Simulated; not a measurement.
Values are calculated unless marked as measured or tabulated.
Ir3+, 74 electrons, occupied as [Kr] 4d10 4f14 5s1 5p6 5d6 6s1 (not the ground configuration).

Code: a radial shooting solver on a logarithmic mesh with Libxc functionals. Model: scalar-relativistic Kohn-Sham, LDA (Slater exchange, Perdew-Wang correlation), spin-unpolarised, spherical densities, finite nucleus; Fermi nuclear charge, rms radius 5.4032 fm.

Energy parts (eV):
total: -484586.09
kinetic: 538354.77
electron-nucleus: -1199575.77
Hartree: 185737.67
exchange-correlation: -9102.75

Orbitals (lengths in bohr, moments of r in powers of bohr; r(max) is where P^2 peaks; r(90%) holds 90 % of the orbital's charge):
| orbital | occ. | eigenvalue (eV) | <r^4> | <1/r> | r(90%) | r(max) |
|---|---|---|---|---|---|---|
| 1s | 2 | -76079.75 | 4.822e-07 | 92.08 | 0.0318 | 0.01083 |
| 2s | 2 | -13344.91 | 0.00007140 | 21.57 | 0.114 | 0.06235 |
| 2p | 6 | -11607.37 | 0.00005706 | 19.35 | 0.108 | 0.05139 |
| 3s | 2 | -3151.929 | 0.002600 | 7.994 | 0.280 | 0.1758 |
| 3p | 6 | -2643.601 | 0.002827 | 7.334 | 0.286 | 0.1746 |
| 3d | 10 | -2081.940 | 0.002175 | 6.916 | 0.269 | 0.1420 |
| 4s | 2 | -703.5330 | 0.05938 | 3.418 | 0.608 | 0.3974 |
| 4p | 6 | -536.6554 | 0.07919 | 3.095 | 0.654 | 0.4176 |
| 4d | 10 | -331.3206 | 0.1118 | 2.768 | 0.715 | 0.4262 |
| 4f | 14 | -102.7559 | 0.2511 | 2.324 | 0.862 | 0.3941 |
| 5s | 1 | -136.6518 | 1.587 | 1.396 | 1.38 | 0.8858 |
| 5p | 6 | -92.3195 | 2.863 | 1.195 | 1.60 | 0.9928 |
| 5d | 6 | -41.4162 | 10.58 | 0.8738 | 2.23 | 1.241 |
| 6s | 1 | -33.8032 | 50.95 | 0.5529 | 3.29 | 2.109 |

The highest occupied level is 6s at -33.803 eV. The density falls to 0.001 e/bohr^3 at r = 3.60 bohr. Summed over all electrons, <r^2> = 40.57 bohr^2, which gives a Langevin (diamagnetic) susceptibility term of -32.1 x 10^-6 cm^3/mol. The electron density at the nucleus is 1.939e+06 e/bohr^3 (large components only).

The calculation behind this took 0.13 s of wall time on one thread (processor not recorded).
